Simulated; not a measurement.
C₃H₉EuS₃⁻, that is Eu(SMe)3 with one electron more. The state is a sextet with charge -1. Geometry PBE0-D4/def2-SVP, that of the neutral septet; atoms count from 1.

```tsv
atom	x (Å)	y (Å)	z (Å)
Eu1	-1.2638	-0.5600	-0.5999
S2	-1.9559	0.5652	1.7750
C3	-0.2866	1.2826	1.6683
H4	0.4035	0.7193	0.9973
H5	0.1876	1.2844	2.6596
H6	-0.3379	2.3186	1.3028
S7	-1.5821	1.2126	-2.5940
C8	0.2251	1.0789	-2.7819
H9	0.7288	0.4636	-2.0018
H10	0.6818	2.0788	-2.7497
H11	0.4760	0.6154	-3.7482
S12	1.1137	-1.8075	-0.3404
C13	0.5045	-2.2441	1.3174
H14	-0.4262	-1.7001	1.6197
H15	1.2471	-1.9870	2.0863
H16	0.2845	-3.3206	1.3895
```

In the def2 sets Eu takes a core potential; there is no spin–orbit coupling. With an open 4f shell the SCF may have ended on a state above the lowest. The charge -1 sextet is spin-contaminated (final ⟨S²⟩ up to 9.97, 8.75 for a pure state). The highest occupied level of the charge -1 sextet lies above zero (up to 0.53 eV). Its loss leaves the charge 0 septet, which lies 0.60 eV higher (vertical, at PBE0-D4/def2-TZVP), but this difference is unsure: the septet is doubtful (at the level of its geometry, ⟨S²⟩ 12.69, where a pure state has 12.00). An occupied level of the charge -1 sextet lies above an empty one of the other spin, so a lower spin may lie lower. At PBE0-D4/def2-TZVP a octet of charge -1 lies 2.43 eV below the sextet at the same geometry.

Q: Estimate the Mulliken populations from the PBE0/def2-TZVP orbitals of the program.

A: 
```csv
atom,charge (e),spin (α − β),d electrons
Eu1,0.28,5.34,11.06
S2,-0.48,-0.14,–
C3,-0.33,0.01,–
H4,0.15,-0.01,–
H5,0.12,0.00,–
H6,0.14,-0.01,–
S7,-0.50,-0.09,–
C8,-0.32,0.01,–
H9,0.12,-0.01,–
H10,0.12,0.00,–
H11,0.12,-0.01,–
S12,-0.48,-0.11,–
C13,-0.34,0.00,–
H14,0.16,0.01,–
H15,0.12,0.00,–
H16,0.14,0.00,–
```
Mulliken values and Mayer orders depend strongly on the basis.

Q: Where does the spin sit?

A: Summed by element: Eu 5.34, S -0.34, C 0.02, H -0.03, of 5 unpaired in all. Largest on single atoms: Eu1 5.34, S2 -0.14, S12 -0.11.

Q: And the Mayer bond orders between bonded heavy atoms (over 0.3)?

A: Eu1–S2 0.82 (2.72 Å); Eu1–S7 0.82 (2.69 Å); Eu1–S12 0.84 (2.70 Å); S2–C3 1.05 (1.82 Å); S7–C8 1.05 (1.82 Å); S12–C13 1.04 (1.82 Å).
